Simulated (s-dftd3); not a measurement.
C$_{4}$H$_{10}$As, doublet, at a GFN2-xTB geometry; D3(op) for b97d (s-dftd3).

Input for s-dftd3:
```
$ s-dftd3 mol.xyz --op b97d --json dftd3.json --noedisp --grad

# file mol.xyz
15

C     -0.65911619     1.09436403     1.46604525
C     -0.60916152    -0.09829402     0.51516380
C     -0.38792113    -1.37923427     1.31475682
C     -1.92537686    -0.19577019    -0.25048770
As     0.88882619     0.14725814    -0.81441919
H     -1.47490778     0.98134445     2.18134341
H     -0.81725212     2.02143534     0.91361389
H      0.27335126     1.18144945     2.02371469
H     -0.34948175    -2.24514678     0.65266427
H     -1.19935885    -1.53196591     2.02762614
H      0.54863950    -1.32948309     1.87014285
H     -1.90795456    -1.04277883    -0.93747161
H     -2.10028033     0.71144447    -0.83018107
H     -2.76390177    -0.32954047     0.43357062
H      1.94933619     0.19732951     0.26794118
```

Q: Write the output that s-dftd3 gives for this input, abridged.

A: 
```
-----------------------------------
 s i m p l e   D F T - D 3  v1.4.0
-----------------------------------

Optimized power damping: b97d-D3(op)
--------------------
   s6        1.0000
   s8        1.4686
   s9        0.0000
   a1        0.6000
   a1        2.5000
  alp       14.0000
 beta        0.0000
--------------------

Dispersion energy:      -4.9603367505872E-02 Eh

Gradient norm:           6.1667487071455E-03 Eh/a0
--------------------------------------------------
     #    Z           dE/dx      dE/dy      dE/dz
--------------------------------------------------
     1    6 C     1.240E-04  1.499E-03  8.583E-04
     2    6 C     1.266E-04  3.470E-05 -3.403E-04
     3    6 C     4.561E-04 -1.529E-03  6.731E-04
     4    6 C    -1.150E-03 -5.165E-05 -1.218E-03
     5   33 As    2.412E-03  3.919E-04 -2.083E-03
     6    1 H    -3.858E-04  9.001E-04  1.052E-03
     7    1 H    -8.812E-05  1.259E-03  4.606E-04
     8    1 H     2.395E-04  9.873E-04  9.950E-04
     9    1 H     1.918E-04 -1.294E-03  3.045E-04
    10    1 H    -1.685E-04 -1.082E-03  9.312E-04
    11    1 H     4.601E-04 -1.025E-03  8.719E-04
    12    1 H    -9.201E-04 -3.870E-04 -8.615E-04
    13    1 H    -9.932E-04  2.801E-04 -8.207E-04
    14    1 H    -1.391E-03 -1.328E-04 -3.221E-04
    15    1 H     1.087E-03  1.498E-04 -5.016E-04
--------------------------------------------------

Virial:
--------------------------------------------------
      component           x          y          z
--------------------------------------------------
          x       2.820E-02 -1.088E-04  1.421E-03
          y      -1.088E-04  2.837E-02  3.171E-04
          z       1.421E-03  3.171E-04  2.576E-02
--------------------------------------------------

[Info] JSON dump of results written to 'dftd3.json'
```
